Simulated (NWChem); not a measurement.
|  | SMILES | formula | geometry optimised at |
|---|---|---|---|
| A | C[Se][SeH] | CH4Se2 | PBE0/def2-SVP |
| B | [SeH][Zn][Br] | ZnHSeBr | PBE0/def2-SVP |
| C | [SeH][Se]Br | HSe2Br | PBE0/def2-SVP |
| D | C[Te][SeH] | CH4SeTe | PBE0/def2-SVP |

Q: Rank by vertical ionisation energy (ΔSCF), lowest first, as NWChem gives it at PBE0/def2-SVP; def2 core potentials past Kr. Flexible species stand in one conformer each, which need not be the lowest.

A: D (8.27 eV), A (8.81 eV), C (9.05 eV), B (9.39 eV)
